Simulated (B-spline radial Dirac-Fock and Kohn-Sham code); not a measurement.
K emission of Db⁺

System: dubnium as Db⁺, 1s2 2s2 2p6 3s2 3p6 3d10 4s2 4p6 4d10 4f14 5s2 5p6 5d10 5f14 6s2 6p6 6d2 7s2 (predicted ground configuration).

Input file task.json (cfg lists n, l and occupation; rrms is the nuclear radius in fm):

```json
{"items": [{
  "Z": 105,
  "q": 1,
  "cfg": [[1, 0, 2], [2, 0, 2], [2, 1, 6], [3, 0, 2], [3, 1, 6], [3, 2, 10], [4, 0, 2], [4, 1, 6], [4, 2, 10], [4, 3, 14], [5, 0, 2], [5, 1, 6], [5, 2, 10], [5, 3, 14], [6, 0, 2], [6, 1, 6], [6, 2, 2], [7, 0, 2]],
  "A": 268,
  "rrms": 5.9599,
  "do": ["binding", "quiet", "decay"],
  "holes": ["K", "L1", "L2", "L3", "M1", "M2", "M3", "M4", "M5", "N1", "N2", "N3", "N4", "N5", "N6", "N7"]
}]}
```

Command: `python xray_run.py task.json out`

Model: a relativistic independent-particle model: LDA orbitals of the hole state, radiative multipoles to third order, Auger rates from the Coulomb interaction with a continuum orbital, Dirac-Fock energies. Program: a B-spline atomic structure program.

| line | multipole | energy (eV) | rate (s⁻¹) | share (%) |
| --- | --- | --- | --- | --- |
| K-L1 | M1 | 128839.5 | 7.57e+14 | 0.325 |
| Kα2 (K-L2) | E1 | 129858.1 | 7.18e+16 | 30.9 |
| Kα1 (K-L3) | E1 | 137333.8 | 1.07e+17 | 45.9 |
| K-M1 | M1 | 152268.4 | 2.45e+14 | 0.105 |
| Kβ3 (K-M2) | E1 | 152737.2 | 1.24e+16 | 5.32 |
| Kβ1 (K-M3) | E1 | 154530.8 | 2.54e+16 | 10.9 |
| Kβ5'' (K-M4) | E2 | 155244.1 | 5.84e+14 | 0.251 |
| Kβ5' (K-M5) | E2 | 155571.0 | 6.08e+14 | 0.261 |
| K-N1 | M1 | 158368.9 | 7.50e+13 | 0.0323 |
| Kβ2'' (K-N2) | E1 | 158590.1 | 3.19e+15 | 1.37 |
| Kβ2' (K-N3) | E1 | 159091.4 | 7.02e+15 | 3.02 |
| K-N4 | E2 | 159434.7 | 1.89e+14 | 0.0811 |
| K-N5 | E2 | 159520.9 | 1.98e+14 | 0.0853 |
| K-O2 | E1 | 160246.6 | 8.66e+14 | 0.372 |
| K-O3 | E1 | 160379.6 | 1.90e+15 | 0.815 |
| K-O4 | E2 | 160520.0 | 4.67e+13 | 0.0201 |
| K-O5 | E2 | 160539.7 | 4.85e+13 | 0.0209 |
| K-P2 | E1 | 160669.7 | 1.62e+14 | 0.0696 |
| K-P3 | E1 | 160693.6 | 3.10e+14 | 0.133 |

The listed lines hold 100.0 % of the radiative rate. The radiative width is 153 eV in the length form and 157 eV in the velocity form; the two differ because the transition energies are not eigenvalue differences of the potential that gave the orbitals. Kα2/Kα1 is 0.673 and Kβ/Kα is 0.298.

Values without a named source are computed, but for edge energies of neutral atoms, which are taken from tables.
